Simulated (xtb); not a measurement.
C₃H₆BN₃, SMILES C#C/C=N/B(N)N. All values are semi-empirical tight-binding results from xtb (GFN2-xTB unless named), good for trends rather than for accurate numbers. Geometry: GFN2-xTB. The structure was generated by enumeration; whether it is a known compound was not checked. One conformer was computed; it need not be the lowest.

Optimised geometry:

Bonded distances (Å): C1–C2 1.201, C1–H8 1.050, C2–C3 1.422, C3–N4 1.249, C3–H9 1.105, N4–B5 1.426, B5–N6 1.413, B5–N7 1.412, N6–H10 1.003, N6–H11 1.003, N7–H12 1.002, N7–H13 1.003. Bond angles (°): C2–C1–H8 179.7, C1–C2–C3 178.6, C2–C3–N4 122.2, C2–C3–H9 113.3, N4–C3–H9 124.4, C3–N4–B5 137.9, N4–B5–N6 119.5, N4–B5–N7 119.5, N6–B5–N7 120.9, B5–N6–H10 122.6, B5–N6–H11 122.7, H10–N6–H11 113.5, B5–N7–H12 122.8, B5–N7–H13 122.7, H12–N7–H13 113.6.
Charge 0, spin multiplicity 1.

```
Item                                             Result
----------------------------------------  -------------
point group as xtb finds it                          Cs
orbital gap                                     2.47 eV
dipole moment                                    0.92 D
zero-point energy                         58.7 kcal/mol
G − E(el) at 298.15 K (modified RRHO)     37.7 kcal/mol
static polarisability (D4 model)             70.3 bohr³
solvation energy, GFN2-xTB/ALPB(water)    -6.2 kcal/mol
solvation energy, GFN2-xTB/ALPB(acetone)  -9.5 kcal/mol
```

Computed IR lines (harmonic; lines under 4 % of the strongest left out, lines within 3 cm⁻¹ merged):
ν (cm⁻¹): 375 (vs), 457 (w), 522 (w), 648 (w), 819 (w), 997 (w), 1262 (s), 1345 (w), 1356 (s), 1529 (m), 1535 (w), 1777 (s), 2744 (m) (against the strongest line: vs over 80 %, s over 45 %, m over 15 %, w over 4 %, vw less)

Give the atomic charges and the Wiberg bond orders between heavy atoms. (The exact figures need the calculation; the answer reports its results.)

charges (e) C1 -0.09, C2 -0.02, C3 0.11, N4 -0.26, B5 0.32, N6 -0.37, N7 -0.37, H8 0.08, H9 0.01, H10 0.14, H11 0.15, H12 0.15, H13 0.14. Bond orders C1–C2 2.83, C2–C3 1.10, C3–N4 1.88, N4–B5 1.09, B5–N6 1.19, B5–N7 1.19.
